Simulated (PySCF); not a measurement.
# [La(C4H4)]+: one run

[La(C4H4)]+ (singlet). PySCF 2.14.0, RKS PBE0, La def2-SVP with ECP46, C def2-SVP, H def2-SVP; non-relativistic Hamiltonian with scalar-relativistic core potentials where named; density fitting; no spin-orbit coupling. Purpose: singlet excitations, Tamm-Dancoff PBE0.

```python
mol = gto.M(atom='''
La    -0.00000    -0.00000    -0.57262
C      1.02362    -0.00000     1.73876
C      0.00000     1.02362     1.73876
C     -1.02362     0.00000     1.73876
C     -0.00000    -1.02362     1.73876
H      2.10630    -0.00000     1.88340
H      0.00000     2.10630     1.88340
H     -2.10630     0.00000     1.88340
H     -0.00000    -2.10630     1.88340''',
    basis={'La': 'def2-SVP', 'C': 'def2-SVP', 'H': 'def2-SVP'},
    ecp={'La': 'def2-SVP'},
    charge=1, spin=0)
mf = dft.RKS(mol, xc='PBE0')
mf.grids.atom_grid = (50, 194)  # f atoms: unpruned, at least (60, 302)
mf = mf.density_fit()  # fitting sets: La def2-universal-JKFIT, C def2-universal-JKFIT, H def2-universal-JKFIT
mf.conv_tol = 1e-08; mf.max_cycle = 55
mf.kernel(dm0)  # dm0: converged density of the relaxed state
td = mf.TDA(); td.nstates = 8; td.kernel()
```

Run from Python with OMP_NUM_THREADS=2; the lines above give its settings. Where DIIS fails, smearing, a level shift and second-order steps follow.
It took 21 s on 2 threads of Arm Neoverse V1, with other jobs on the host, from an already converged density.

Q: Where do the frontier levels lie, over both spins?

A: HOMO -9.77 eV, LUMO -6.28 eV. 

Q: What does the SCF print?

A: 
```
init E= -185.821882942229
cycle= 1 E= -185.821882946115  delta_E= -3.89e-09  |g|= 1.25e-05  |ddm|= 0.000402
Extra cycle  E= -185.821882946156  delta_E= -4.11e-11  |g|= 6.46e-06  |ddm|= 4.41e-05
converged SCF energy = -185.821882946156
```

Q: What are the Mulliken charges and spins?

A: 
| atom | charge (e) | spin (e) |
| --- | --- | --- |
| La1 | 1.133 | 0.000 |
| C2 | -0.110 | 0.000 |
| C3 | -0.110 | 0.000 |
| C4 | -0.110 | 0.000 |
| C5 | -0.110 | 0.000 |
| H6 | 0.077 | 0.000 |
| H7 | 0.077 | 0.000 |
| H8 | 0.077 | 0.000 |
| H9 | 0.077 | 0.000 |

Q: Which singlet excitations follow (Tamm-Dancoff, 8 states)?

A: 
```
state    eV  oscillator strength
    1  2.10               0.0037
    2  2.10               0.0037
    3  2.22               0.0003
    4  2.22               0.0003
    5  2.50               0.0018
    6  2.50               0.0018
    7  3.63               0.0189
    8  3.63               0.0189
```
Functionals without range separation put charge-transfer states too low; the basis has no diffuse functions.

The geometry was relaxed with PBE0 (La def2-SVP with ECP46, C def2-SVP, H def2-SVP).
